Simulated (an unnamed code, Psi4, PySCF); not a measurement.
C6H13Te, charge +1, singlet, at a GFN2-xTB geometry (a state made from the parent by changing its charge) (all electrons, no relativity). Base run: R2SCAN/STO-3G in PySCF.

Input for PySCF:
```python
from pyscf import gto, scf, dft

mol = gto.M(
    atom='''
C     1.656399   -0.539508   -1.067834
C     2.013942   -0.055649    0.260025
C     2.103201   -0.954311    1.444128
Te    0.003127    0.711603   -0.378160
C    -1.287418   -0.941309    0.396203
C    -2.384156   -1.200524   -0.620753
C    -1.823214   -0.557548    1.762565
H     2.157138   -0.114945   -1.928056
H     1.382232   -1.581805   -1.175683
H     2.676045    0.804293    0.296940
H     1.429881   -1.805318    1.380462
H     1.929745   -0.414801    2.373355
H     3.123392   -1.340752    1.485924
H    -0.619996   -1.805497    0.465087
H    -2.988653   -2.040438   -0.281764
H    -1.975394   -1.452658   -1.599184
H    -3.041751   -0.338887   -0.723623
H    -1.020174   -0.365128    2.473164
H    -2.426661   -1.377317    2.149166
H    -2.460936    0.322976    1.702551
''',
    basis='sto-3g',
    charge=1,
    spin=0,
    verbose=4,
)

mf = dft.RKS(mol)
mf.xc = 'r2scan'
mf.kernel()
```

The same geometry, method and basis name were run in the unnamed code and Psi4 and PySCF, at each program's defaults and at the settings that a row names. The base is PySCF at its defaults. Differences at the defaults can come from grids, fitting, cores and function types together. The rows with settings made alike still differ; the cause (another SCF solution, basis table, core potential or functional code) wasn't traced.

```json
[
 {"code and settings": "PySCF, defaults (exact integrals, its default grid, spherical functions)", "ΔE vs base (µEh)": "0.0", "basis functions": "70", "E (Eh)": "-6782.75136", "SCF cycles": "10"},
 {"code and settings": "unnamed code, defaults (factorised integrals, its default grid, spherical functions)", "ΔE vs base (µEh)": "-240", "basis functions": "70", "E (Eh)": "-6782.75160", "SCF cycles": "-"},
 {"code and settings": "PySCF, fine grid", "ΔE vs base (µEh)": "137", "basis functions": "70", "E (Eh)": "-6782.75122", "SCF cycles": "10"},
 {"code and settings": "Psi4, exact integrals, spherical functions, fine grid", "ΔE vs base (µEh)": "1312", "basis functions": "70", "E (Eh)": "-6782.75005", "SCF cycles": "11"},
 {"code and settings": "unnamed code, high accuracy", "ΔE vs base (µEh)": "-235", "basis functions": "70", "E (Eh)": "-6782.75160", "SCF cycles": "-"}
]
```
